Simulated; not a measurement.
All-electron atom: Mg in [Ne] 3s2. Calculated with a radial shooting solver on a logarithmic mesh with Libxc functionals: non-relativistic Kohn-Sham, BLYP, spin-polarised, spherical densities, point nucleus.

X-ray form factor f0, the Fourier transform of the density (f0(0) = 12):

sin(theta)/lambda (1/angstrom),f0 (electrons)
0.05,11.527
0.1,10.512
0.15,9.527
0.2,8.732
0.25,8.051
0.3,7.410
0.4,6.160
0.5,5.013
0.6,4.052
0.8,2.738
1,2.033
1.25,1.605
1.5,1.387
2,1.116

Time and hardware: the calculation behind this took 0.1 s (wall time) on one thread (processor not recorded).
